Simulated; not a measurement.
A set of 12 reactions (isomerisation), with CCSD(T)/CBS values in kJ/mol:

```
                                        reaction      ΔE
`C=[C]1[SiH2][GeH2]1` → `[SiH3][C]1=[CH][GeH2]1`    17.9
                           `BSC(O)O` → `COB(O)S`  -328.7
                            `NC=C=S` → `N=C1CS1`   -18.5
                       `CCC(CC)CC` → `CCCC(C)CC`    -4.5
   `CO[SiH](O)[SiH](O)O` → `C[SiH](O)O[SiH](O)O`  -283.2
                `CBO[SiH](O)F` → `COB(F)O[SiH3]`   102.0
                 `S[SiH2]C1BC1` → `[SiH3]B1CSC1`    53.4
                               `CC(N)O` → `COCN`    60.6
                  `B[SiH](F)OC` → `OC([SiH3])BF`    75.0
                              `CCC#N` → `C=CC=N`    96.7
              `C=C(O)B[SiH3]` → `CC1([SiH3])BO1`   -91.6
           `C=C=C[SiH](C)F` → `CC(F)C1=C[SiH2]1`   271.8
```

Isolated molecules relaxed with PBE0-D4/def2-TZVP; ΔE leaves out vibrations. CBS: MP2 limit from def2 TZ/QZ plus the TZ coupled-cluster correction, frozen cores. This one scheme is used for every species. DFT in def2-TZVPP. B3LYP here is the variant with VWN-RPA as its local correlation; programs differ in this. For Ge outer-core shells are correlated without core-valence functions, which leaves a few kJ/mol of doubt a bond. Scalar relativity is left out up to krypton. One conformer a species, not always the lowest. Close contacts that the SMILES don't draw, and that count in the energies: S···B 2.41 Å in `[SiH3]B1CSC1`.

Problem. Give the mean, mean absolute and largest difference (level minus CCSD(T)/CBS, kJ/mol) for: PBE-D4, r2SCAN-D4, PBE0-D4, B2PLYP, PBE, r2SCAN, PBE0, B3LYP, MP2/def2-TZVPP, CCSD/def2-TZVPP, CCSD(T)/def2-TZVPP, HF/def2-QZVPP, MP2/def2-QZVPP, CCSD/CBS(def2). (Best estimate.)

Solution. The program gave:
| level | mean | mean absolute | largest |
| --- | --- | --- | --- |
| PBE-D4 | -1.3 | 14.5 | 32.0 |
| r2SCAN-D4 | -1.1 | 5.1 | -13.5 |
| PBE0-D4 | -2.4 | 9.8 | -18.4 |
| B2PLYP | 0.5 | 3.7 | -7.7 |
| PBE | -1.0 | 14.3 | 33.1 |
| r2SCAN | -1.0 | 5.1 | -13.3 |
| PBE0 | -2.1 | 9.7 | 18.9 |
| B3LYP | 1.5 | 7.5 | 14.5 |
| MP2/def2-TZVPP | -1.8 | 7.3 | 19.8 |
| CCSD/def2-TZVPP | -1.0 | 2.9 | -9.0 |
| CCSD(T)/def2-TZVPP | -1.4 | 2.7 | -8.9 |
| HF/def2-QZVPP | 1.8 | 13.3 | 29.2 |
| MP2/def2-QZVPP | -0.9 | 7.5 | -17.2 |
| CCSD/CBS(def2) | 0.4 | 1.9 | 5.8 |

The largest T1 diagnostic in the set is 0.016, for `NC=C=S` (customary mark 0.02).

CCSD(T)/CBS is a level of theory with its own doubt, and the functionals carry their triple-zeta basis error, so these figures describe this set and don't rank the functionals.

Wall-clock times of runs on species here (7 to 23 atoms): PBE-D4/def2-TZVPP single point (24 runs), 1 to 9.5 s each on 2 to 4 threads, plus one NVIDIA H100 GPU for 4 of the runs; r2SCAN-D4/def2-TZVPP single point (24 runs), 1.6 to 13 s each on 2 to 4 threads, plus one NVIDIA H100 GPU for 4 of the runs; CCSD(T)/def2-QZVPP single point (2 runs), 25 to 47 s each on one NVIDIA H100 GPU, with 2 threads; CCSD(T)/def2-TZVPP single point (24 runs), 11 s to 12 min each on 2 to 4 threads, plus one NVIDIA H100 GPU for 6 of the runs. They ran on various AMD EPYC, Arm Neoverse and Intel Xeon processors (where recorded). Some hosts and some GPUs were shared with other jobs. The program was a development build.
